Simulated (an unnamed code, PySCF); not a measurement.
Pulling on the O4–H5 bond in AlFH2O (SMILES [OH][AlH][F]) (multiplicity 1 held, fragments rigid). Energies count from the point at 0.958 Å.
Geometry at that point (charge 0, multiplicity 1):
```xyz
5

Al    -0.22438    -0.36994     0.12140
H     -1.02852    -1.64177     0.51864
F      1.24636    -0.07532     0.81826
O     -0.85472     0.70269    -1.01729
H     -0.43410     1.50739    -1.32279
```

```
level                                    energy at R = 3.066 Å (kcal/mol)  cost
---------------------------------------  --------------------------------  ----
R-HF/3-21G                                                         223.41     -
U-HF/6-31G*                                                         87.87     -
R-PBE/cc-pV(T+d)Z                                                  154.44    ×1
U-r2SCAN/cc-pV(T+d)Z                                               125.13     -
R-B3LYP/6-31G*                                                     164.50     -
U-B3LYP/6-31G*                                                     120.22     -
R-wB97X-V/cc-pV(T+d)Z                                              192.95    ×2
R-MP2/6-31G*                                                       137.65     -
R-MP2/cc-pV(T+d)Z                                                  149.82     -
U-MP2/cc-pV(T+d)Z                                                  132.80     -
R-SCS-MP2/cc-pV(T+d)Z                                              139.61     -
R-CCSD/cc-pV(T+d)Z                                                 144.66     -
SC-NEVPT2 on CASSCF(4,3)/cc-pV(T+d)Z                               130.62     -
FIC-MRCISD+Q on CASSCF(4,3)/cc-pV(T+d)Z                            126.78     -
```

The rows run from 87.87 (U-HF/6-31G*) to 223.41 kcal/mol (R-HF/3-21G). With the bond this far stretched, R-CCSD on its closed-shell reference ends too high (144.66 kcal/mol, against 126.78 from FIC-MRCISD+Q), which is a failure of the method and not the bond's true energy.

R- and RO- levels are restricted; in cc, def2 and unpolarised 6-31G sets they are followed outwards from rest. Unrestricted levels (U-) break spin symmetry where that is lower. Active spaces are followed from a long bond inwards. Curves can end on different states.

Frozen-core correlation. Rows in 3-21G, 6-31G* carry no dispersion term and start afresh at each structure (6-31G* with six Cartesian d functions). MP2/6-31G* freezes PySCF's default core.

Doubts at one or more of the structures used: a restricted determinant that unrestricted orbitals would lower (R-HF/3-21G, R-PBE/cc-pV(T+d)Z, R-B3LYP/6-31G*, R-wB97X-V/cc-pV(T+d)Z, R-MP2/6-31G*, R-MP2/cc-pV(T+d)Z, R-SCS-MP2/cc-pV(T+d)Z, R-CCSD/cc-pV(T+d)Z); a spin-contaminated determinant (U-HF/6-31G*, U-r2SCAN/cc-pV(T+d)Z, U-B3LYP/6-31G*, U-MP2/cc-pV(T+d)Z); other coupled-cluster roots lie near (R-CCSD/cc-pV(T+d)Z); active orbitals that take no part (SC-NEVPT2 on CASSCF(4,3)/cc-pV(T+d)Z, FIC-MRCISD+Q on CASSCF(4,3)/cc-pV(T+d)Z).

Codes used: the unnamed code with Gaussian orbitals; PySCF for 3-21G rows, 6-31G* rows. Each number belongs to the level named beside it.

Costs are rough ratios of core time to R-PBE/cc-pV(T+d)Z (about 5 s over the structures, on one shared machine); a dash marks a level with no comparable run of its own.
